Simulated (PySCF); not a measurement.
Stepwise substitution at one centre (Sn OCH3-SH). All species are isolated molecules in the gas phase. One relaxed conformer stands for each flexible species; it need not be the lowest. Strings in code marks are SMILES.

All values below come from PySCF with ωB97X-D3(BJ)/def2-TZVP // PBE0-D3(BJ)/def2-SVP. Excitations are Tamm–Dancoff values on a coarser integration grid. The basis has no diffuse functions, so Rydberg states are missing or too high.

```
species                                                  S1 excitation (TDA) (eV)  T1 excitation (TDA) (eV)  HOMO (eV)  S1 oscillator strength
-------------------------------------------------------  ------------------------  ------------------------  ---------  ----------------------
1 of 4 OCH3 replaced by SH (`C[O][Sn]([O]C)([O]C)[SH]`)                      5.23                      4.77     -10.33                   0.018
2 of 4 OCH3 replaced by SH (`C[O][Sn]([SH])([SH])[O]C`)                (withheld)                (withheld)     -10.25                   0.025
3 of 4 OCH3 replaced by SH                                                   5.00                (withheld)     -10.12                   0.022
4 of 4 OCH3 replaced by SH (`[SH][Sn]([SH])([SH])[SH]`)                (withheld)                      4.50     -10.13                   0.022
```

Some entries are withheld; supply them.


- 2 of 4 OCH3 replaced by SH (`C[O][Sn]([SH])([SH])[O]C`), S1 excitation (TDA) (eV): 5.16
- 2 of 4 OCH3 replaced by SH (`C[O][Sn]([SH])([SH])[O]C`), T1 excitation (TDA) (eV): 4.69
- 3 of 4 OCH3 replaced by SH, T1 excitation (TDA) (eV): 4.52
- 4 of 4 OCH3 replaced by SH (`[SH][Sn]([SH])([SH])[SH]`), S1 excitation (TDA) (eV): 4.95
